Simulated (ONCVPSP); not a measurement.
# Building the ONCV potential for copper (Cu) (PW91, fully relativistic).

The input file (ONCVPSP 4.0.1):

```
# ATOM AND REFERENCE CONFIGURATION
# atsym  z   nc   nv     iexc    psfile
  Cu 29.00    5    2  -109134      upf
#
#   n    l    f
    1    0    2.00
    2    0    2.00
    2    1    6.00
    3    0    2.00
    3    1    6.00
    3    2   10.00
    4    0    0.50
#
# PSEUDOPOTENTIAL AND OPTIMIZATION
# lmax
    2
#
#   l,   rc,      ep,       ncon, nbas, qcut
    0    2.40    0.00    4    6    3.20
    1    2.05    0.33    3    6    4.40
    2    1.15    0.00    3    7   13.10
#
# LOCAL POTENTIAL
# lloc, lpopt,  rc(5),   dvloc0
    4    5    0.95    3.00
#
# VANDERBILT-KLEINMAN-BYLANDER PROJECTORs
# l, nproj, debl
    0    2    1.10
    1    2    2.00
    2    2    2.90
#
# MODEL CORE CHARGE
# icmod, fcfact, rcfact
    2    0.25    0.85
#
# LOG DERIVATIVE ANALYSIS
# epsh1, epsh2, depsh
   -2.00    5.00    0.02
#
# OUTPUT GRID
# rlmax, drl
    6.00    0.01
#
# TEST CONFIGURATIONS
# ncnf
    4
# nvcnf
#   n    l    f
    2
    3    2   10.00
    4    0    1.00
#
    2
    3    2   10.00
    4    0    0.00
#
    2
    3    2    9.00
    4    0    0.00
#
    2
    3    2    7.00
    4    0    0.00
#
```

Command:

```bash
oncvpspr.x < Cu.dat > Cu.out
```

The program printed (shortened: citation, most of the input echo, consistency checks and plot data are left out):

```
ONCVPSP  (Optimized Norm-Conservinng Vanderbilt PSeudopotential)
relativistic version 4.0.1

test_data: must have ncon+3 <= nbas <= ncon+5, l=   0
 for nproj=2
ERROR: test_data found   1 ERROR; stopping
```

The run stopped because the input breaks a rule of the program on the basis size: nbas must lie between ncon + 3 and ncon + 5.

The run took about 0.01 s on one core of a shared server CPU.
